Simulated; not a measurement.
Values are calculated unless marked as measured or tabulated.
Ac+, 88 electrons, occupied as [Rn] 6d1 7s1 (not the ground configuration). Level of theory: scalar-relativistic Kohn-Sham, PBE, spin-unpolarised, spherical densities, point nucleus (a radial shooting solver on a logarithmic mesh with Libxc functionals).

Normalised radial functions P(r) = r R(r), r in bohr:

r	7s	6d
0.002013	0.0326	0.0000
0.002772	0.0380	0.0001
0.003817	0.0426	0.0002
0.005215	0.0448	0.0005
0.007181	0.0428	0.0010
0.00989	0.0337	0.0024
0.01362	0.0149	0.0053
0.01876	-0.0135	0.0113
0.02562	-0.0452	0.0227
0.03529	-0.0667	0.0430
0.04859	-0.0553	0.0736
0.06692	0.0013	0.1076
0.09142	0.0733	0.1224
0.1259	0.0892	0.0833
0.1734	-0.0062	-0.0272
0.2388	-0.1237	-0.1494
0.3288	-0.0785	-0.1534
0.4492	0.1147	0.0160
0.6186	0.1817	0.2325
0.8519	-0.0466	0.2532
1.173	-0.2894	-0.0040
1.603	-0.1908	-0.3575
2.207	0.2112	-0.5904
3.04	0.5432	-0.5872
4.186	0.5517	-0.4161
5.765	0.3179	-0.2046
7.875	0.1052	-0.0655
10.85	0.0160	-0.0107

7s: eigenvalue -8.672 eV, 6 radial nodes at r = 0.0163, 0.0665, 0.171, 0.377, 0.812, 1.89 bohr, <r> = 4.01 bohr, 90 % of the charge inside 5.75 bohr. 6d: eigenvalue -7.448 eV, 3 radial nodes at r = 0.162, 0.439, 1.17 bohr, <r> = 3.19 bohr, 90 % of the charge inside 4.86 bohr.

The calculation behind this took 0.21 s of wall time on one thread (processor not recorded).
